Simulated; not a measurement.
All-electron atom: Co in [Ar] 3d7 4s2. All-electron calculation, Dirac Kohn-Sham, PBEsol, spin-unpolarised, spherical densities, finite nucleus; open shells fill j = l - 1/2 first; Fermi nuclear charge, rms radius 3.7875 fm. Program: a radial shooting solver on a logarithmic mesh with Libxc functionals.

Spin-orbit splittings of the eigenvalues, e(l+1/2) - e(l-1/2), with zeta = 2 splitting/(2l+1) and mean radii in bohr:

| shell | occ. | splitting (eV) | zeta (eV) | <r> j=l-1/2 | <r> j=l+1/2 |
|---|---|---|---|---|---|
| 2p | 6 | 14.80 | 9.867 | 0.2229 | 0.2261 |
| 3p | 6 | 1.855 | 1.237 | 0.8101 | 0.8199 |
| 3d | 7 | 0.1923 | 0.07691 | 1.068 | 1.075 |

Timing: the run behind this took 0.07 s (wall time) on one thread (processor not recorded).
